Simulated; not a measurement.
Born–Oppenheimer molecular dynamics of H$_{7}$N$_{3}$Si (11 atoms, charge 0, multiplicity 1). It starts at the highest image of a converged band. Of that band: Neighbouring images differ by up to 2.1 eV, so the band resolves the path poorly. A vibrational analysis at the climbing image gives 3 clearly imaginary modes (1539i, 132i, 93i cm⁻¹): a point of higher order, so a lower path passes nearby.

Level of theory: RKS B3LYP-D4/6-31G*.

```json
{
 "ensemble": "NVE (velocity Verlet)",
 "time step": "0.5 fs",
 "steps asked": "200",
 "starting velocities drawn for": "300 K",
 "seed": "2071"
}
```

First frame:

```xyz
11
Properties=species:S:1:pos:R:3
Si -0.267 0.058 0.374
H 0.907 0.035 1.542
N 1.667 -0.041 0.354
H 2.157 -0.915 0.155
H 2.223 0.772 0.080
N -0.589 1.419 -0.686
H -1.402 1.305 -1.284
H -0.617 2.340 -0.263
N -0.884 -1.312 -0.503
H -1.078 -2.173 -0.010
H -0.582 -1.490 -1.457
```

Task: How far do the bonds stretch over the last three quarters of this one trajectory? (Pairs bonded in most of those frames.)

Result: 
```tsv
bond	mean (Å)	spread (Å)	shortest	longest
Si1–N6	1.791	0.040	1.72	1.86
Si1–N9	1.779	0.034	1.72	1.83
H2–N3	1.053	0.092	0.90	1.21
N3–H4	1.028	0.026	0.97	1.08
N3–H5	1.028	0.033	0.96	1.11
N6–H7	1.020	0.018	0.99	1.05
N6–H8	1.017	0.012	1.00	1.04
N9–H10	1.020	0.012	1.00	1.05
N9–H11	1.021	0.023	0.99	1.06
```

Mean temperature of the second half: 1044 K. The conserved energy stayed within 0.85 meV per atom of its start (net change -0.11 meV per atom), so the integration is sound. The kinetic energy rose, since the run started high on the potential surface and went downhill. It ends in pieces (H3N + H4N2Si), so much of that is their flight and rotation, not heat. A run of 0.1 ps of so small a system gives no equilibrium averages. The orbitals stay closed-shell, which can raise the energy where a bond breaks towards radicals; this wasn't checked here.

Time of the run: 8.9 min on 1 thread of Arm Neoverse V2, with other jobs on the host, peak memory 0.15 GiB.
